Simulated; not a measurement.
H I, 1 electrons, occupied as 2s1 (not the ground configuration).

Method: scalar-relativistic Kohn-Sham, LDA (Slater exchange, Perdew-Zunger correlation), spin-polarised, spherical densities, finite nucleus; open shells are filled with parallel spins first; Gaussian nuclear charge, rms radius 0.8783 fm; computed with a radial shooting solver on a logarithmic mesh with Libxc functionals.

Energy parts (hartree):
total: -0.12958
kinetic: 0.12475
electron-nucleus: -0.24986
Hartree: 0.07718
exchange-correlation: -0.08165

Orbitals (lengths in bohr, moments of r in powers of bohr; <r^-3> diverges for s and p1/2; r(max) is where P^2 peaks):
\begin{tabular}{lrrrrrr}
orbital & occ. & eigenvalue (hartree) & <r^2> & <r> & <r^-3> & r(max) \\ \hline
1s up & 0 & -0.45474 & 2.594 & 1.383 & - & 0.9017 \\
2s up & 1 & -0.07801 & 39.44 & 5.839 & - & 5.141 \\
2p up & 0 & -0.06638 & 34.82 & 5.440 & 0.02984 & 4.573 \\
\end{tabular}

The highest occupied level is 2s up at -2.123 eV. The configuration is held as typed, so some empty levels lie below it. Spin moment in Bohr magnetons: 1. The electron density at the nucleus is 0.03985 e/bohr^3 (large components only).

Run time: the calculation behind this took 0.03 s of wall time on one thread (processor not recorded).
